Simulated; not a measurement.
Frontier orbitals of C$_{2}$H$_{7}$NSi (`CC1N[SiH2]1`).

```xyz
11

C    -0.5358    1.3653   -0.4011
C    -0.4670   -0.1070   -0.1037
N     0.6619   -0.8406   -0.7534
Si    0.7592   -0.9557    0.9666
H     0.4453    1.8324   -0.2947
H    -0.8765    1.5411   -1.4271
H    -1.2296    1.8669    0.2785
H    -1.4349   -0.6099   -0.1659
H     0.4070   -1.6037   -1.3632
H     0.3584   -2.2040    1.6582
H     1.9120   -0.2847    1.6059
```

Charge 0, multiplicity 1. All single points use the PBE0-D4/def2-TZVP geometry. Basis def2-TZVPP.

```tsv
functional	HOMO (eV)	LUMO (eV)	gap (eV)
PBE	-5.49	-0.91	4.58
B97M-V	-5.80	-0.76	5.04
PBE0	-6.71	-0.08	6.63
r2SCANh	-6.16	-0.31	5.85
r2SCAN0	-6.85	0.11	6.96
HSE06 (plane-wave form)	-6.31	-0.45	5.86
ωB97M-V	-8.94	1.59	10.53
```

From PBE to PBE0 the HOMO moves by −1.22 eV and the LUMO by +0.83 eV, and with ωB97M-V by −3.45 and +2.50 eV, so the gap grows from 4.58 to 10.54 eV with exact exchange. A positive LUMO is unbound and depends on the basis.

Wall-clock times of runs on this molecule (11 atoms): PBE0-D4/def2-TZVPP single point, 4.2 s; B97M-V/def2-TZVPP single point, 15 s; PBE0-D4/def2-TZVP relaxation, 34 s; PBE0-D4/def2-TZVP vibrational analysis, 3.3 min. They ran on 2 threads of Arm Neoverse V1. The hosts were shared, and the program was a development build.
